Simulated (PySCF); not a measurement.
3,4-difluoro-2H-oxete (C3H2F2O), SMILES C1OC(=C1F)F.

Geometry: B3LYP-D3(BJ)/def2-SVP.

Two levels are set side by side: PBE/def2-TZVP (PySCF) and M06-2X/def2-TZVP (PySCF). Same geometry, gas phase. Differences are taken from unrounded values.

```json
[
 {"quantity": "orbital gap (eV)", "M06-2X": "10.01"},
 {"quantity": "highest occupied level (eV)", "M06-2X": "-8.11"},
 {"quantity": "lowest empty level (eV)", "M06-2X": "1.89"},
 {"quantity": "dipole moment (D)", "M06-2X": "1.74"},
 {"quantity": "mean polarisability (bohr³)", "M06-2X": "36.4"}
]
```

Q: What does PBE give, and how far is it from M06-2X? (Estimate from the structure and the level; the computed values follow.)

A: 
```tsv
quantity	PBE	PBE minus M06-2X
orbital gap (eV)	5.30	-4.71
highest occupied level (eV)	-5.33	2.78
lowest empty level (eV)	-0.03	-1.92
dipole moment (D)	1.53	-0.22
mean polarisability (bohr³)	38.2	1.8
```

PBE's occupied levels lie high since its potential decays too fast outside the molecule; exact exchange lowers them and widens the gap. PBE's more diffuse valence density responds more strongly to a field. Differences between two approximate levels are no errors against the true value.

Rough cost on one machine, each run with all the roots and properties that it gave: M06-2X against PBE about 4 times.
